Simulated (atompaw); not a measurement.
PBEsol PAW (atompaw) dataset for Ra, scalar-relativistic all-electron reference.

- Element: Ra (Z = 88)
- Generator: atompaw 4.2.0.5
- Type: PAW
- Functional: PBEsol
- Relativity: scalar-relativistic
- Frozen core: [Rn]
- Valence charge: 2
- Reference configuration: 6d0 7s1 7p1
- Partial waves: 7s (bound): rc 3.00 bohr; 7s channel at 4.5 Ry: rc 3.00 bohr; 7p (bound): rc 3.00 bohr; 7p channel at 0.2 Ry: rc 3.00 bohr; 6d (bound, empty): rc 3.00 bohr; 6d channel at 0.85 Ry: rc 3.00 bohr
- Local potential: bessel scheme, radius 2.60 bohr
- Core correction: smooth core density matched at 2.50 bohr
- Augmentation charge: gaussian compensation charge, radius 2.65 bohr; PAW radius 3.00 bohr; waves and projectors: custom rrkj gramschmidtortho

Does the generator finish with these settings?

Yes, a potential is produced.

Estimate the cutoffs (Ry, on a coarse ladder) from which the occupation-weighted sum of valence levels, in a spherical-Bessel basis at the reference potential, stays within 10 and 1 mRy of its value at 400 Ry.

8 Ry and 12 Ry.

Does the potential have ghost states?

Ghost states, extra bound levels that the all-electron valence spectrum of the same l lacks: s at -58.1 eV, p at -18.1 eV. A true bound ghost makes a file unfit for plane-wave use.

Is the overlap operator S = 1 + Σ q|β⟩⟨β| positive definite (Bessel basis up to 400 Ry)?

Yes: its lowest eigenvalue is 0.08 (s channel).

Run time: the atompaw run behind this took 22 s of wall time on one thread (processor not recorded).
